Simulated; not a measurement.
A nudged elastic band was laid between two geometries of CH$_{7}$BClN (11 atoms, charge 0, multiplicity 1).

All numbers below come from RKS PBE-D4/6-31G* in the program.

```yaml
movable_images: 7
climbing_image: yes
spring: 5.0 eV/Å²
optimiser: quadratic models (default)
start_path: through a guess of the saddle point
force_threshold: 0.05 eV/Å
iteration_limit: 60
end_points: relaxed
```

Image 0:

```xyz
11
Properties=species:S:1:pos:R:3
B 0.087 -0.289 0.108
H 0.403 0.576 0.900
H 1.000 -0.799 -0.510
Cl -1.315 0.255 -1.015
N -0.585 -1.488 0.992
H -0.937 -2.203 0.339
C 0.339 -2.095 1.987
H 1.205 -2.502 1.445
H 0.687 -1.299 2.660
H -0.158 -2.891 2.563
H -1.420 -1.105 1.459
```

Image 8:

```xyz
11
Properties=species:S:1:pos:R:3
B 0.283 -0.835 -0.445
H -1.677 0.475 2.785
H 1.416 -0.433 -0.425
Cl -0.802 -0.318 -1.767
N -0.202 -1.692 0.544
H -1.170 -2.018 0.491
C 0.555 -2.210 1.678
H 0.611 -3.313 1.654
H 1.579 -1.809 1.637
H 0.100 -1.904 2.637
H -1.388 0.216 2.141
```

Task: What changes between the two ends?

Result: Bonds broken: B1–H2, N5–H11. Bonds formed: H2–H11. CH7BClN becomes CH5BClN + H2.

Task: What energy profile does the band end with?

Result: The forces met the threshold. The highest image is number 5 of 0 to 8, 1.85 eV above the first end and 1.71 eV above the last; the last end lies 0.14 eV above the first. The profile has 3 maxima (images 1, 3, 5) with wells between them (images 2, 4): this band takes more than one step, which may be the mechanism or a detour left from its start path. Neighbouring images differ by up to 1.8 eV, so the band resolves the path poorly. A vibrational analysis at the climbing image gives one clearly imaginary mode, 1221i cm⁻¹: a first-order saddle point. The orbitals stay closed-shell, which can raise the energy where a bond breaks towards radicals; this wasn't checked here.

```csv
image,path coordinate (Å),energy (eV),B1–H2 (Å),N5–H11 (Å),H2–H11 (Å)
0,0.00,0.00,1.21,1.03,2.54
1,1.71,0.10,1.21,1.03,2.55
2,3.42,0.00,1.21,1.03,2.50
3,5.14,0.10,1.21,1.03,2.35
4,6.85,0.00,1.21,1.03,2.43
5,8.56,1.85,1.41,1.45,0.98
6,10.16,0.25,2.77,2.63,0.75
7,11.75,0.21,3.60,2.79,0.75
8,13.35,0.14,4.00,2.76,0.75
```

Task: What is the geometry of the highest image?

Result: 
```xyz
11
Properties=species:S:1:pos:R:3
B -0.175 -0.274 0.336
H -1.261 0.462 0.843
H 0.760 0.312 0.816
Cl -0.373 -0.190 -1.477
N -0.474 -1.626 1.023
H -1.064 -2.245 0.461
C 0.574 -2.330 1.761
H 0.142 -3.151 2.359
H 1.350 -2.749 1.091
H 1.064 -1.626 2.450
H -1.238 -0.423 1.266
```

The run took 13 min on 1 thread of Arm Neoverse V1 (shared host), peak memory 0.12 GiB.
